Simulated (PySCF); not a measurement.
**Vertical excitation energies**

Compound: C6H4BF3.
Cartesian coordinates in Å at the PBE0-D3(BJ)/def2-SVP level; atoms count from 1:
```
atom  x, y, z in Å
F1     0.5710   -3.2487   -0.0993
B2     0.4721   -2.1930   -0.8880
F3     0.6458   -2.3921   -2.1823
C4     0.1676   -0.7808   -0.3272
C5     0.0737    0.3232   -1.1890
C6    -0.1981    1.5921   -0.6838
C7    -0.3802    1.7774    0.6856
C8    -0.2864    0.6791    1.5344
F9    -0.4614    0.8562    2.8416
C10   -0.0159   -0.5924    1.0504
H11    0.2163    0.1813   -2.2625
H12   -0.2696    2.4493   -1.3571
H13   -0.5942    2.7604    1.1099
H14    0.0494   -1.4275    1.7508
```

The calculation used TDDFT CAM-B3LYP/def2-SVPD, vertical, gas phase, core orbitals frozen in the response in PySCF.

**Question.** List the vertical singlet excitations with oscillator strengths and describe the spectrum.

**Answer.** 

```
state  E (eV)  λ (nm)  ν̃ (cm⁻¹)       f  symmetry  main configurations (H = HOMO, L = LUMO)
   S1    4.99   248.6      40230   0.041        A′                  H→L (79%), H-1→L+1 (14%)
   S2    5.76   215.1      46480   0.115        A′                  H-1→L (72%), H→L+1 (21%)
   S3    6.76   183.4      54520   0.516        A′                  H→L+1 (69%), H-1→L (22%)
   S4    6.91   179.3      55760  0.0047        A″                               H-2→L (97%)
   S5    6.97   177.9      56230   0.464        A′                  H-1→L+1 (78%), H→L (12%)
   S6    7.19   172.5      57980  0.0020         –                               H→L+2 (84%)
   S7    7.63   162.5      61530  0.0005         –                             H-1→L+2 (85%)
   S8    7.72   160.7      62240  0.0006         –                               H-3→L (93%)
   S9    7.85   158.0      63300   0.020        A″                  H→L+4 (66%), H→L+3 (17%)
  S10    7.90   156.9      63710  0.0005         –                             H-2→L+1 (94%)
```

Triplets (Tamm–Dancoff): T1 3.83 eV, H-1→L (43%), H→L (33%), H→L+1 (17%); T2 4.10 eV, H→L (63%), H-1→L (24%); T3 4.64 eV, H→L+1 (70%), H-1→L (27%); T4 5.47 eV, H-1→L+1 (93%).

The lowest singlet lies at 4.99 eV (249 nm, ultraviolet) and is of moderate strength; its leading configuration is HOMO→LUMO (79%). The most intense listed level is S3 at 6.76 eV (183 nm, f = 0.516), 1.77 eV above S1. Löwdin shares by element: HOMO carbon 56% or more, fluorine 11% or more (atoms not listed hold the other 33%); LUMO carbon 46% or more, boron 15% (atoms not listed hold the other 38%). Weighted by f, the mean energy of these states is 6.70 eV. Orbital energies (eV): HOMO-3 -12.31, HOMO-2 -11.42, HOMO-1 -9.36, HOMO -8.87, LUMO -0.73, LUMO+1 0.39, LUMO+2 0.87. Of the 10 states listed, 5 reach f = 0.01 and 1 stays under 0.0005. All these states lie below the vertical ionisation energy of 9.63 eV (ΔSCF). Symmetry labels in Cs follow from the direction of the transition dipole and are given only for states with f of 0.002 or more. Only the lowest 10 singlets were computed, as vertical energies without vibronic structure.

Cost: the TDDFT CAM-B3LYP/def2-SVPD run behind this (14 atoms in its input) took 4 min (wall time) on one thread of Arm Neoverse V1, with a peak memory of 1.3 GiB. The host was shared, so the time is rough.
